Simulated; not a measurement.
```yaml
crystal:
  periodic: [false, false, false]
  atoms:
    - {symbol: Si, position_ang: [1.465365, -0.463076, 0.956150]}
    - {symbol: O, position_ang: [0.152277, -0.107916, 0.286950]}
    - {symbol: Al, position_ang: [-1.248286, 0.492439, -0.903579]}
    - {symbol: S, position_ang: [-2.569838, -0.838943, -1.857878]}
    - {symbol: Br, position_ang: [-1.338140, 2.714218, -1.017318]}
    - {symbol: H, position_ang: [2.588434, 0.943921, 0.590519]}
    - {symbol: H, position_ang: [1.208016, 0.354055, 2.367527]}
    - {symbol: H, position_ang: [2.063795, -1.686993, 0.891188]}
    - {symbol: H, position_ang: [-1.729698, -1.957238, -1.518972]}
basis:
  gaussian: {orbitals: pcseg-2, final_grid: {core_spheres: 1, valence_spheres: 1, degree: 3}}
magnetization: {spin_polarized: true, initial_magnetization: 0}
hamiltonian: {xc: {name: PBE}}
```

```sh
$ dft run in.yaml --threads 4 --pin off --events-out ev --progress --plain --max-ram 10444MiB
```

Output, abridged:

```
Functional definition: PBE
1499 factors; their error is unknown
mean field evaluation 1: about -97440.4660 eV, gradient 5.2e1 eV
mean field evaluation 2: about -97295.9129 eV, gradient 1.4e2 eV
mean field evaluation 4: about -97448.4615 eV, gradient 1.7e1 eV
mean field evaluation 8: about -97450.1624 eV, gradient 2.3e-1 eV
mean field evaluation 32: about -97863.1401 eV, gradient 3.7e0 eV
a density is far from that of the atoms, so the factors are made again for it
1921 factors; integrals over basis functions are off by at most 3.6e-4 eV
mean field evaluation 192: about -97878.1215 eV, gradient 5.2e0 eV
mean field evaluation 256: about -97871.4786 eV, gradient 6.8e0 eV
mean field evaluation 288: about -97878.9971 eV, gradient 2.2e0 eV
mean field -97880.69845434 eV, -3597.0493222767 hartree, gradient 2.0e-5 eV, S^2 4.539917; 3 other end points of the search recorded, 0 dependent functions left out
reference -97880.69865852 eV, -3597.0493297801 hartree; 45, 45 occupied and 186, 186 virtual orbitals, 1921 factors
Total energy: -97880.69865852 eV, -3597.0493297801 hartree
```

In this input the integration grid is far too coarse. The run converged. The result belongs to that input, not to the molecule as meant.
